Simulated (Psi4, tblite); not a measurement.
Approach curve of the dimer CHN ··· H4O4Si (SMILES C#N and O[Si](O)(O)O). Monomers: optimised at B3LYP-D3(BJ) (def2-TZVP), held rigid. Orientation: a higher rigid-body minimum at GFN2-xTB. Only R, the distance of the centres of mass, is varied, so the lowest point isn't the relaxed dimer.

Geometry at R = 4.20 Å (first 3 atoms: monomer A):
```
12

C     -0.0265     0.0008     0.0000
N      1.1193    -0.0278     0.0000
H     -1.0929     0.0270     0.0000
O      4.9961     2.4993     2.4088
Si     3.6966     2.3435     1.4281
O      3.8208     3.5260     0.3053
O      2.2390     2.5364     2.1444
O      3.7304     0.8125     0.8538
H      5.2383     1.7380     2.9418
H      4.7017     3.7403    -0.0116
H      1.9367     3.4363     2.2904
H      2.9121     0.4594     0.4961
```

- GFN2-xTB (tblite)
- SAPT0/jun-cc-pVDZ, frozen core (Psi4)

Interaction energies in kcal/mol:

```
R / Å  GFN2-xTB
-----  --------
3.57       9.67
3.81      -0.33
4.01      -2.95
4.20      -3.43
4.38      -3.20
4.60      -2.67
4.93      -1.93
5.24      -1.40
5.68      -0.90
6.41      -0.45
7.42      -0.19
8.69      -0.08
```

Q: Predict the corresponding SAPT0/jun-cc-pVDZ column.

A: 3.57: 11.74; 3.81: 0.35; 4.01: -3.27; 4.20: -4.41; 4.38: -4.52; 4.60: -4.10; 4.93: -3.15; 5.24: -2.34; 5.68: -1.52; 6.41: -0.79; 7.42: -0.36; 8.69: -0.16 (kcal/mol).
